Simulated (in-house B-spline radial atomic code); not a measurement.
Orbital energies and mean radii along the 81-electron series, configuration [Xe] 4f14 5d10 5f1 6s2. The effective charge is n√(-2ε), a non-relativistic measure. Computed with a radial B-spline atomic code at the basis-set limit: non-relativistic Hartree-Fock, average of the configuration, point nuclei.

This level leaves out relativity, spin-orbit splitting included, which matters for heavy ions.

```
  ion    Z  energy of 5d (Eh)  mean radius of 5d (bohr)  energy of 5f (Eh)  mean radius of 5f (bohr)  energy of 5s (Eh)  mean radius of 5s (bohr)  effective charge of 5d
Cm15+   96            -14.747                   0.76734            -10.027                   0.89113            -21.218                   0.69091                  27.154
Bk16+   97            -16.052                   0.74824             -11.15                    0.8582            -22.713                   0.67757                  28.331
Cf17+   98            -17.402                   0.73018            -12.318                   0.82823            -24.253                   0.66475                  29.497
Es18+   99            -18.794                   0.71308            -13.532                   0.80078            -25.835                   0.65243                  30.655
Fm19+  100             -20.23                   0.69686            -14.791                   0.77549            -27.462                   0.64057                  31.804
```

**Question.** How does the screening of 5d change?

**Answer.** Z less the effective charge goes from 68.85 at Z = 96 to 68.20 at Z = 100.

Timing: 5 timed runs behind this took 0.08 to 0.14 s of wall time each (median 0.12 s), on one thread (processor not recorded).
